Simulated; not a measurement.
Results of a calculation; reference values are marked as such.
Question: All-electron atom: Ds in [Rn] 5f14 6d9.5 7s0.5 (fractional occupations, a model configuration). Level of theory: scalar-relativistic Kohn-Sham, LDA (Slater exchange, Perdew-Zunger correlation), spin-polarised, spherical densities, finite nucleus; open shells are filled with parallel spins first (spin-orbit coupling, left out, can overturn this in heavy ions); Fermi nuclear charge, rms radius 6.05 fm (estimated from 0.836 A^(1/3) + 0.57 fm) (a radial shooting solver on a logarithmic mesh with Libxc functionals). Some entries of the table are withheld. Estimate them.

orbital,occ.,eigenvalue (eV),<r^2> (bohr^2)
1s up,1,-182786.4,0.0001502
1s down,1,-182786.4,0.0001502
2s up,1,-36871.17,0.002188
2s down,1,-36871.15,0.002188
2p up,3,-28082.15,0.002233
2p down,3,-28082.13,0.002233
3s up,1,-9824.303,0.01420
3s down,1,-9824.292,0.01420
3p up,3,-7472.942,0.01681
3p down,3,-7472.932,0.01681
3d up,5,-5985.361,0.01432
3d down,5,-5985.347,0.01432
4s up,1,-2768.789,0.06354
4s down,1,-2768.772,0.06354
4p up,3,-2007.201,0.07964
4p down,3,-2007.184,0.07964
4d up,5,-1441.252,0.08588
4d down,5,-1441.233,0.08588
4f up,7,-907.2403,0.07807
4f down,7,-907.2224,0.07806
5s up,1,-699.0727,0.2466
5s down,1,-699.0393,0.2466
5p up,3,-446.2682,0.3294
5p down,3,-446.2343,0.3293
5d up,5,-242.0952,0.4267
5d down,5,-242.0557,0.4267
6s up,1,-117.8667,1.059
6s down,1,-117.7403,1.058
5f up,7,-55.1758,0.6621
5f down,7,-55.1070,0.6613
6p up,3,-52.4711,1.700
6p down,3,-52.2439,1.696
7s up,0.5,-8.2093,(1)
7s down,0,-7.8164,(2)
6d up,5,(3),4.601
6d down,4.5,(4),4.628
7p up,0,-1.0092,27.39
7p down,0,-0.8341,30.14

Answer: 
(1) 7s up <r^2> (bohr^2): 8.044
(2) 7s down <r^2> (bohr^2): 8.165
(3) 6d up eigenvalue (eV): -5.7099
(4) 6d down eigenvalue (eV): -5.3396

The calculation behind this took 0.5 s on one thread (processor not recorded).
